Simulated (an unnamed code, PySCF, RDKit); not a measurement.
Isomers of C3H8Si. Isolated molecules, 0 K electronic values unless said otherwise. One relaxed conformer stands for each flexible species; it need not be the lowest. Strings in code marks are SMILES.

Quantity: electronic energy of isomers of C3H8Si relative to `C/C=C/[SiH3]`, in kJ/mol. Force-field values (RDKit) are differences of steric energies, which aren't made for comparing isomers with other bonds.

Level 1: CAM-B3LYP/cc-pVTZ // PBE0-D3(BJ)/def2-TZVP (unnamed code)
Level 2: PBE-D3(BJ)/def2-TZVP // PBE0-D3(BJ)/def2-TZVP (PySCF)
Level 3: frozen-core MP2/6-31G* // PBE0-D3(BJ)/def2-TZVP (PySCF)
Level 4: MMFF94, relaxed from the DFT geometry (RDKit)

```csv
species,level 1,level 2,level 3,level 4
`[SiH3]C1CC1`,[?],25.73,20.39,73.9
`C[SiH]1CC1`,11.15,-5.72,8.20,-41.64
`C=[Si](C)C`,10.50,[?],16.89,-64.1
`C=C(C)[SiH3]`,[?],[?],5.92,20.76
`C1C[SiH2]C1`,[?],-17.33,-16.48,7.40
`CC(C)=[SiH2]`,93.9,[?],73.1,-64.7
`C/C=[SiH]/C`,[?],[?],[?],-70.9
`CCC=[SiH2]` (C–C–C–Si torsion 118°),97.2,79.3,79.9,[?]
`C[C@@H]1C[SiH2]1`,[?],35.20,40.57,-46.6
`C=[SiH]CC` (C–Si–C–C torsion 1°),63.9,46.5,60.4,-80.3
`C/C=[SiH]\C`,57.4,37.40,50.5,-71.5
```

**Question.** Some entries are withheld; supply them.

**Answer.** 
- `[SiH3]C1CC1`, level 1: 33.73
- `C=[Si](C)C`, level 2: -7.00
- `C=C(C)[SiH3]`, level 1: 8.13
- `C=C(C)[SiH3]`, level 2: 5.99
- `C1C[SiH2]C1`, level 1: -3.62
- `CC(C)=[SiH2]`, level 2: 70.9
- `C/C=[SiH]/C`, level 1: 57.2
- `C/C=[SiH]/C`, level 2: 37.68
- `C/C=[SiH]/C`, level 3: 50.3
- `CCC=[SiH2]` (C–C–C–Si torsion 118°), level 4: -87.1
- `C[C@@H]1C[SiH2]1`, level 1: 53.4
